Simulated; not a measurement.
Results of a calculation; reference values are marked as such.
Exchange energies: the exact (Fock) value of the Kohn-Sham orbitals and density-functional approximations, in hartree. Species: Lr+ [Rn] 5f14 7s2; Sb4+ [Kr] 4d10 5s1; Fe3+ [Ar] 3d5; Hs+ [Rn] 5f14 6d5 7s2; He+ 1s1. Level of theory: non-relativistic Kohn-Sham, exchange-only LDA, spin-polarised, spherical densities, point nucleus (a radial shooting solver on a logarithmic mesh with Libxc functionals). Every spin shell is full or empty, so the densities are truly spherical. Functionals are evaluated on that one density, not self-consistently.

functional       Lr+      Sb4+      Fe3+       Hs+        He+
exact       -519.408  -162.541  -53.5388  -560.906  -0.607309
LDA          -502.03   -154.66   -50.058   -542.30   -0.52143
PBE          -517.90   -161.82   -53.306   -559.04   -0.59579
RPBE         -518.39   -162.14   -53.510   -559.55   -0.60606
PW91         -519.79   -162.50   -53.538   -561.07   -0.59762
PW86         -517.16   -162.18   -53.681   -558.16   -0.60652
EV93         -516.64   -162.05   -53.805   -557.62   -0.63130
APBE         -520.62   -163.01   -53.821   -561.91   -0.60521
r2SCAN       -518.29   -162.36   -53.553   -559.48   -0.60791
TASK         -510.95   -158.96   -52.114   -551.82   -0.60791

Timing: 5 timed runs behind this took 0.03 to 0.25 s of wall time each (median 0.15 s), on one thread (processor not recorded).
